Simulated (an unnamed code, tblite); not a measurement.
Cost and result up the ladder for V(NH2)2(NMe2)2 (C₄H₁₆N₄V) (25 atoms). Charge 0, multiplicity 2. Geometry: PBE-D4/def2-SVP.

```xyz
25

V     0.690    0.332   -0.071
N     2.340   -0.529   -0.085
H     2.467   -1.506    0.208
H     3.092   -0.279   -0.739
N     1.042    2.149   -0.271
H     0.317    2.834   -0.521
H     1.797    2.634    0.231
N    -0.154   -0.112    1.530
C     0.589   -0.335    2.753
C    -1.568    0.113    1.747
H     0.497    0.519    3.471
H     1.665   -0.474    2.526
H     0.225   -1.245    3.293
H    -2.081    0.309    0.784
H    -2.059   -0.773    2.222
H    -1.760    0.985    2.421
N    -0.441   -0.168   -1.465
C    -1.201   -1.400   -1.451
C    -0.323    0.422   -2.783
H    -2.254   -1.239   -1.792
H    -1.235   -1.822   -0.427
H    -0.762   -2.177   -2.126
H     0.286    1.346   -2.734
H     0.158   -0.270   -3.519
H    -1.325    0.687   -3.203
```

The unnamed code on 6 threads of Intel Xeon on a shared host; xTB runs through tblite. Times are rough, summed over both states, and most runs start from the orbitals of an earlier one. No level here is sound enough to serve as a yardstick. The other state is a singlet.

The xTB rows come from tblite. Correlated methods freeze 13 core orbitals; core or outer-core shells of V are correlated, in sets that lack core-valence functions. No other spin state of charge 0 was run.

Second-order perturbation terms are unreliable where d shells bring near-degenerate states, and here B2PLYP/def2-TZVP lies more than 0.4 eV from the median of the functionals without such a term.

Correlated methods converge slowly with the basis.

Raw xTB energies of ions are shifted by several eV, and xTB has no spin-polarisation term.

```csv
level,functions,wall time
GFN2-xTB,57,-
GFN1-xTB,73,-
PBE-D4/def2-TZVP,389,17 s
PBE0-D4/def2-TZVP (with forces),389,41 s
B2PLYP/def2-TZVP,389,50 s
```

(1) Estimate what each level gives for the vertical IE (eV).

## Answers

(1) 
| level | vertical IE (eV) | remarks |
| --- | --- | --- |
| GFN2-xTB | 10.71 | – |
| GFN1-xTB | 11.81 | – |
| PBE-D4/def2-TZVP | 6.48 | restricted singlet, untested (+1 singlet) |
| PBE0-D4/def2-TZVP (with forces) | 7.19 | restricted singlet, untested (+1 singlet) |
| B2PLYP/def2-TZVP | 6.26 | restricted singlet, untested (+1 singlet) |
